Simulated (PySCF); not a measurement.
Electrostatic solvation of a mixed set.

Level: CAM-B3LYP/def2-SVPD in PySCF, non-relativistic, each on one gas-phase PBE0-D3(BJ)/def2-SVP geometry that isn't relaxed in the solvent. The solvent is an IEF-PCM continuum (cavity from Bondi-type radii × 1.2). The model holds no explicit solvent molecules, cavitation or dispersion.

Question: Order them by E(solvent) − E(gas) in chloroform (ε = 4.711), most negative first (kcal/mol).
A. `C1=C[C@H]2CC[C@@H]1CC2`
B. `[CH3:1][C:2]([CH3:3])([CH3:4])[S:5](=[O:6])(=[O:7])[OH:8]` with C2–S5–O8–H 112°
C. `[CH3:1][C@@H:2]([CH2:3][F:4])[O:5][SiH2:6][OH:7]` with C1–C2–C3–F4 -174°, C1–C2–O5–Si6 168°, C2–O5–Si6–O7 83°, O5–Si6–O7–H -62°
D. `[BH3-][P+](C)(C)C`

Answer: B (-7.3), D (-6.0), C (-4.2), A (-0.9).

```
                SMILES  charge  ΔE (kcal/mol)  polarisation term (kcal/mol)  HOMO shift (eV)  dipole gas (D)  dipole solvent (D)  atoms  lowest singlet, gas (eV)  lowest singlet, solvent (eV)
    CC(C)(C)S(=O)(=O)O       0           -7.3                          -8.2            -0.02            4.23                5.19     18                      7.95                          8.18
     [BH3-][P+](C)(C)C       0           -6.0                          -7.1            -0.08            5.31                6.55     17                      7.60                          7.90
   C[C@@H](CF)O[SiH2]O       0           -4.2                          -4.6            +0.08            3.32                3.93     16                      8.04                          8.06
C1=C[C@H]2CC[C@@H]1CC2       0           -0.9                          -0.9            +0.02            0.26                0.39     20                      6.78                          6.81
```

The polarisation term is half the interaction of the solute with the induced surface charges. Singlets are vertical TDDFT energies (frozen core, non-equilibrium response), the lowest in each medium.

Run times: 8 timed runs behind this (TDDFT CAM-B3LYP/def2-SVPD; inputs of 16 to 20 atoms) took 27 s to 7 min of wall time each (median 97 s), on one thread of Arm Neoverse V1 or Intel Xeon Platinum 8559C (where recorded). Some hosts were shared with other jobs, which can slow a run.
